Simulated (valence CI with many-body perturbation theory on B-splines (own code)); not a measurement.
## No71+: magnetic and hyperfine properties of the levels

Calculated by valence CI with perturbative core correlation (CI+MBPT): three valence electrons over a frozen Dirac-Fock core [Ar] 3d10, a basis of 11 s, 11 p, 9 d, 7 f, 5 g, 2 h, 1 i functions for each j, with the one-electron correlation potential Σ1, the two-electron term Σ2, the three-electron term Σ3, Breit, model QED; selected CI, second order for the rest (own B-spline code, finite nucleus).

The last digits are not significant, and no measured levels were compared; by estimate large intervals hold to a few tenths of a per cent, small ones and those within an open d or f shell to about a per cent.

A/g_I is the dipole constant over the nuclear g factor μ/I (μ in nuclear magnetons, uniformly magnetised nucleus), B/Q the quadrupole constant per barn. Both hold the static response of the core; the bare values leave it out. Large factors of s and p1/2 electrons are usually good to 5 to 10 %; those of open d and f shells near neutrality can be off by tens of per cent, and small factors of p3/2, d and f electrons come from cancelling terms and can be off by a factor of two or in sign, in half-filled shells by more. B is blank for J = 1/2, where it vanishes, and for nearly pure S terms. Energies count from the lowest level.

Levels are named by their leading jj configuration (3d3/2^4 stands for four electrons in 3d with j = 3/2), which in mixed levels can hold well under half, so a name can repeat and another be missing. Letters in brackets count levels of one name in rising energy.

| Level | E (× 10³ cm⁻¹) | g | A/g_I (MHz) | A/g_I bare | B/Q (MHz/b) | B/Q bare |
| --- | --- | --- | --- | --- | --- | --- |
| (4s^2 4p1/2) J=1/2 | 0.00 | 0.649 | 4120000 | 4020000 |  |  |
| (4s 4p1/2^2) J=1/2 | 1449.2 | 2.043 | 1.07e+07 | 1.05e+07 |  |  |
| (4s^2 4p3/2) J=3/2 | 4515.6 | 1.322 | 215000 | 207000 | 485000 | 474000 |
| (4s 4p1/2 4p3/2) J=3/2 [a] | 5778.5 | 1.619 | 2110000 | 2050000 | 397000 | 388000 |
| (4s 4p1/2 4p3/2) J=5/2 | 5892.4 | 1.328 | 3090000 | 3010000 | 429000 | 420000 |
| (4s 4p1/2 4p3/2) J=3/2 [b] | 6036.2 | 1.011 | 282000 | 273000 | 230000 | 225000 |
| (4s 4p1/2 4p3/2) J=1/2 | 6059.1 | 1.297 | -4570000 | -4460000 |  |  |
| (4s^2 4d3/2) J=3/2 | 6676.0 | 0.799 | 79800 | 81200 | 92800 | 92100 |
| (4p1/2^2 4p3/2) J=3/2 | 7476.5 | 1.308 | 255000 | 246000 | 457000 | 446000 |
| (4s^2 4d5/2) J=5/2 | 7530.3 | 1.192 | 61900 | 62200 | 88700 | 87200 |
| (4s 4p1/2 4d3/2) J=3/2 [a] | 7828.4 | 0.513 | -858000 | -835000 | 89000 | 88000 |
| (4s 4p1/2 4d3/2) J=5/2 | 7938.3 | 1.012 | 3020000 | 2950000 | 62200 | 62100 |
| (4s 4p1/2 4d3/2) J=1/2 | 8103.9 | 0.421 | -4770000 | -4650000 |  |  |
| (4s 4p1/2 4d3/2) J=3/2 [b] | 8138.2 | 1.240 | 2910000 | 2840000 | 60400 | 59500 |
| (4s 4p1/2 4d5/2) J=5/2 [a] | 8807.9 | 1.355 | 959000 | 938000 | 85500 | 84000 |
| (4s 4p1/2 4d5/2) J=7/2 | 8897.3 | 1.230 | 2130000 | 2080000 | 43400 | 42900 |
| (4s 4p1/2 4d5/2) J=5/2 [b] | 8971.3 | 1.032 | -7160 | -4100 | 89400 | 87800 |
| (4s 4p1/2 4d5/2) J=3/2 | 8990.6 | 1.117 | -2830000 | -2750000 | 45000 | 44400 |
| (4p1/2^2 4d3/2) J=3/2 | 9485.6 | 0.782 | 109000 | 107000 | 90300 | 89600 |
| (4s^2 4f5/2) J=5/2 | 9708.1 | 0.848 | 17500 | 20100 | 29800 | 27000 |
| (4s^2 4f7/2) J=7/2 | 9990.6 | 1.135 | 34200 | 35200 | 31100 | 26500 |
| (4s 4p3/2^2) J=5/2 | 10353 | 1.443 | 2320000 | 2260000 | 59400 | 58100 |
| (4p1/2^2 4d5/2) J=5/2 | 10448 | 1.188 | 5280 | 9440 | 74000 | 72800 |
| (4s 4p3/2^2) J=1/2 | 10568 | 1.957 | 1.08e+07 | 1.05e+07 |  |  |
| (4s 4p3/2^2) J=3/2 | 10605 | 1.189 | -1900000 | -1850000 | -49400 | -48400 |
| (4s 4p1/2 4f5/2) J=5/2 [a] | 10973 | 0.699 | -622000 | -604000 | 27200 | 24400 |
| (4s 4p1/2 4f5/2) J=7/2 | 11066 | 0.992 | 2100000 | 2050000 | -8540 | -10500 |
| (4s 4p1/2 4f5/2) J=5/2 [b] | 11125 | 1.061 | 1460000 | 1420000 | 51000 | 48200 |
| (4s 4p1/2 4f5/2) J=3/2 | 11132 | 0.649 | -2930000 | -2850000 | 2680 | 1420 |
| (4s 4p1/2 4f7/2) J=7/2 [a] | 11276 | 1.220 | 475000 | 465000 | 23200 | 18700 |
| (4s 4p1/2 4f7/2) J=9/2 | 11371 | 1.179 | 1660000 | 1620000 | -20600 | -24100 |
| (4s 4p1/2 4f7/2) J=7/2 [b] | 11402 | 1.052 | 58000 | 59100 | 58200 | 53500 |
| (4s 4p1/2 4f7/2) J=5/2 | 11422 | 1.064 | -2010000 | -1960000 | 2270 | -752 |
| (4p1/2 4p3/2^2) J=3/2 | 11935 | 1.446 | -524000 | -514000 | 15300 | 14900 |
| (4p1/2 4p3/2^2) J=5/2 | 11949 | 1.181 | 1050000 | 1020000 | 12700 | 12500 |
| (4p1/2 4p3/2^2) J=1/2 | 12055 | 0.655 | 4160000 | 4050000 |  |  |
| (4s 4p3/2 4d3/2) J=3/2 [a] | 12453 | 1.273 | 1120000 | 1090000 | -413 | -1160 |
| (4s 4p3/2 4d3/2) J=1/2 [a] | 12456 | 2.209 | 5020000 | 4890000 |  |  |
| (4s 4p3/2 4d3/2) J=5/2 [a] | 12461 | 1.221 | 1450000 | 1420000 | 199000 | 195000 |
| (4s 4p3/2 4d3/2) J=7/2 | 12511 | 1.211 | 1670000 | 1620000 | 551000 | 539000 |

Timing: the calculation behind this took 2 min of wall time on one thread of Arm Neoverse V1. The host was shared with other jobs, which can slow a run.
